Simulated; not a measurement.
The numbers below are computed, except where a source is named.
Neutral zirconium, 40 electrons, occupied as [Kr] 4d2 5s2. Level of theory: Dirac Kohn-Sham, BLYP, spin-unpolarised, spherical densities, point nucleus; open shells fill j = l - 1/2 first (a radial shooting solver on a logarithmic mesh with Libxc functionals).

Spin-orbit splittings of the eigenvalues, e(l+1/2) - e(l-1/2), with zeta = 2 splitting/(2l+1) and mean radii in bohr:

2p: occ. 6; splitting (eV) 85.91; zeta (eV) 57.28; <r> j=l-1/2 0.1386; <r> j=l+1/2 0.1430
3p: occ. 6; splitting (eV) 13.68; zeta (eV) 9.119; <r> j=l-1/2 0.4551; <r> j=l+1/2 0.4656
3d: occ. 10; splitting (eV) 2.499; zeta (eV) 0.9995; <r> j=l-1/2 0.4506; <r> j=l+1/2 0.4542
4p: occ. 6; splitting (eV) 1.787; zeta (eV) 1.191; <r> j=l-1/2 1.348; <r> j=l+1/2 1.380
4d: occ. 2; splitting (eV) 0.1280; zeta (eV) 0.05120; <r> j=l-1/2 2.294; <r> j=l+1/2 2.323
5p: occ. 0; splitting (eV) 0.09489; zeta (eV) 0.06326; <r> j=l-1/2 5.205; <r> j=l+1/2 5.354

Time and hardware: the run behind this needed 0.14 s (wall time) on one thread (processor not recorded).
